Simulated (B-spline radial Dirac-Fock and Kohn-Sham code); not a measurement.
# Ionisation of each subshell: Pa⁺

System: protactinium as Pa⁺, 1s2 2s2 2p6 3s2 3p6 3d10 4s2 4p6 4d10 4f14 5s2 5p6 5d10 6s2 6p6 6d2 7s2 (an excited configuration); nuclear rms radius 5.6995 fm (A = 231).

Calculated with a radial finite-basis atomic code, using Dirac-Fock (average of configuration) total-energy differences with a finite nucleus, the Breit interaction including its frequency dependence, and self-energy and vacuum-polarisation corrections. The model has no electron correlation. Energies are counted from the vacuum level.

All terms are in eV, carry their sign (relaxation lowers the binding energy) and add up to the binding energy; ⟨r⟩ is the mean radius of the orbital in the initial state.

| subshell | −ε (Koopmans) | relaxation | Gaunt | retardation | self-energy | vacuum polarisation | binding energy | ⟨r⟩ (bohr) |
| --- | --- | --- | --- | --- | --- | --- | --- | --- |
| 1s | 113428.3 | -103.32 | -511.19 | 49.29 | -326.47 | 80.27 | 112616.9 | 0.014 |
| 2s | 21297.2 | -61.63 | -61.60 | 4.74 | -52.90 | 12.51 | 21138.4 | 0.057 |
| 2p1/2 | 20501.6 | -67.41 | -104.18 | 10.06 | -4.29 | 1.39 | 20337.1 | 0.047 |
| 2p3/2 | 16872.1 | -61.52 | -66.40 | 15.70 | -4.78 | -0.38 | 16754.7 | 0.057 |
| 3s | 5452.4 | -34.51 | -11.98 | 0.90 | -12.40 | 2.91 | 5397.3 | 0.149 |
| 3p1/2 | 5091.9 | -36.09 | -20.43 | 1.61 | -1.29 | 0.35 | 5036.1 | 0.141 |
| 3p3/2 | 4249.3 | -32.86 | -12.52 | 3.14 | -1.23 | -0.12 | 4205.7 | 0.159 |
| 3d3/2 | 3679.3 | -36.54 | -9.03 | 0.86 | 0.84 | -0.14 | 3635.3 | 0.137 |
| 3d5/2 | 3508.8 | -35.47 | -6.27 | 0.95 | 0.40 | -0.13 | 3468.2 | 0.143 |
| 4s | 1437.4 | -15.66 | -2.62 | 0.19 | -3.25 | 0.77 | 1416.8 | 0.325 |
| 4p1/2 | 1274.4 | -15.81 | -4.63 | 0.34 | -0.25 | 0.08 | 1254.1 | 0.324 |
| 4p3/2 | 1053.2 | -14.13 | -2.51 | 0.73 | -0.24 | -0.05 | 1037.0 | 0.359 |
| 4d3/2 | 791.9 | -14.38 | -1.35 | 0.10 | 0.27 | -0.05 | 776.5 | 0.357 |
| 4d5/2 | 750.8 | -13.88 | -0.70 | 0.12 | 0.17 | -0.04 | 736.5 | 0.367 |
| 4f5/2 | 406.6 | -14.62 | 0.23 | -0.11 | 0.24 | -0.04 | 392.3 | 0.359 |
| 4f7/2 | 396.2 | -14.35 | 0.52 | -0.11 | 0.20 | -0.04 | 382.4 | 0.364 |
| 5s | 344.4 | -6.22 | -0.48 | 0.02 | -0.76 | 0.18 | 337.2 | 0.686 |
| 5p1/2 | 279.1 | -6.01 | -0.88 | 0.05 | -0.01 | 0.01 | 272.2 | 0.714 |
| 5p3/2 | 227.5 | -5.34 | -0.39 | 0.14 | -0.01 | -0.02 | 221.9 | 0.788 |
| 5d3/2 | 127.9 | -4.79 | -0.07 | -0.01 | 0.09 | -0.02 | 123.1 | 0.885 |
| 5d5/2 | 120.1 | -4.60 | 0.04 | 0.00 | 0.07 | -0.02 | 115.6 | 0.912 |
| 6s | 69.78 | -1.94 | -0.07 | 0.00 | -0.15 | 0.04 | 67.66 | 1.493 |
| 6p1/2 | 47.95 | -1.77 | -0.13 | 0.00 | 0.01 | 0.00 | 46.06 | 1.647 |
| 6p3/2 | 38.03 | -1.41 | -0.04 | 0.02 | 0.01 | -0.01 | 36.61 | 1.848 |
| 6d | 14.11 | -0.63 | 0.02 | 0.00 | 0.02 | 0.00 | 13.51 | 2.683 |
| 7s | 12.29 | -0.22 | -0.01 | 0.00 | -0.02 | 0.01 | 12.04 | 3.689 |

For the deepest level, K (1s), the Breit terms make up -0.410 % of the binding energy, QED -0.219 % and orbital relaxation -0.092 %.

Spin-orbit splittings: 2p 3582.4 eV, 3p 830.3 eV, 3d 167.1 eV, 4p 217.2 eV, 4d 40.04 eV, 4f 9.94 eV, 5p 50.31 eV, 5d 7.57 eV.
